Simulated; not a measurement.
The gradient vanishes at this geometry of H8Si4 (drawn as [SiH2]1[SiH2][SiH2][SiH2]1) (point group D4h).

```xyz
12

Si     0.4218     0.1418     1.6199
Si     1.5664     0.4154    -0.4442
Si    -0.4218    -0.1419    -1.6199
Si    -1.5664    -0.4154     0.4442
H      0.9591    -0.9565     2.4879
H      0.3258     1.3887     2.4474
H      2.7025    -0.5399    -0.6564
H      2.0693     1.8053    -0.6968
H     -0.3259    -1.3887    -2.4474
H     -0.9591     0.9565    -2.4879
H     -2.0693    -1.8053     0.6968
H     -2.7026     0.5399     0.6564
```
Charge 0, spin multiplicity 1.

Problem. Is this stationary point a minimum or a saddle point for PBE/def2-TZVP, restricted? Give the evidence from the Hessian.

Solution. First-order saddle, 70i cm⁻¹. Vibrational wavenumbers (cm⁻¹): 70i, 226, 243, 244, 290, 396, 396, 404, 411, 436, 463, 524 (the lowest ones). The imaginary mode puckers the ring; it moves mainly the eight H atoms, all equally. Stepping along it and relaxing lowers the energy by 1.45 kcal/mol: the bonds are kept (that point against this one: another conformation, Si–Si–Si–Si torsions 26° against 0°), and the point group is then D2d (minimum).
